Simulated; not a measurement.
The numbers below are computed, except where a source is named.
Species: Hs1.5+. Configuration: [Rn] 5f14 6d5.5 7s1 (fractional occupations, a model configuration).

Level of theory: scalar-relativistic Kohn-Sham, PBE, spin-unpolarised, spherical densities, finite nucleus; Fermi nuclear charge, rms radius 5.97 fm (estimated from 0.836 A^(1/3) + 0.57 fm) (a radial shooting solver on a logarithmic mesh with Libxc functionals).

Energy parts (eV):
part                       energy
total                 -1157149.18
kinetic                1486128.28
electron-nucleus      -3041837.83
Hartree                 415865.00
exchange-correlation    -17304.63

Orbitals (lengths in bohr, moments of r in powers of bohr; <r^-3> diverges for s and p1/2; r(90%) holds 90 % of the orbital's charge):
\begin{tabular}{lrrrrr}
orbital & occ. & eigenvalue (eV) & <r^4> & r(90%) & <r^-3> \\ \hline
1s & 2 & -174138.5 & 7.843e-08 & 0.0199 & - \\
2s & 2 & -34830.62 & 9.793e-06 & 0.0696 & - \\
2p & 6 & -26841.70 & 0.00001107 & 0.0717 & 97440 \\
3s & 2 & -9243.433 & 0.0003466 & 0.169 & - \\
3p & 6 & -7099.329 & 0.0004873 & 0.185 & 25240 \\
3d & 10 & -5692.797 & 0.0003890 & 0.175 & 2337 \\
4s & 2 & -2589.059 & 0.006529 & 0.350 & - \\
4p & 6 & -1894.042 & 0.01018 & 0.392 & 7201 \\
4d & 10 & -1358.221 & 0.01240 & 0.413 & 625.6 \\
4f & 14 & -845.4959 & 0.01162 & 0.408 & 146.4 \\
5s & 2 & -651.5627 & 0.09797 & 0.686 & - \\
5p & 6 & -423.1387 & 0.1747 & 0.793 & 1989 \\
5d & 10 & -231.9324 & 0.3117 & 0.919 & 149.9 \\
5f & 14 & -56.6154 & 1.008 & 1.22 & 23.39 \\
6s & 2 & -118.2521 & 1.940 & 1.45 & - \\
6p & 6 & -60.7193 & 5.135 & 1.85 & 354.3 \\
6d & 5.5 & -17.8920 & 32.18 & 2.93 & 13.64 \\
7s & 1 & -19.2950 & 80.08 & 3.69 & - \\
\end{tabular}

The highest occupied level is 6d at -17.892 eV. The electron density at the nucleus is 2.821e+07 e/bohr^3 (large components only). Summed over all electrons, <r^2> = 65.61 bohr^2, which gives a Langevin (diamagnetic) susceptibility term of -52 x 10^-6 cm^3/mol. The density falls to 0.001 e/bohr^3 at r = 4.12 bohr.

The calculation behind this needed 0.18 s (wall time) on one thread of Arm Neoverse V2. The host was shared with other jobs, which can slow a run.
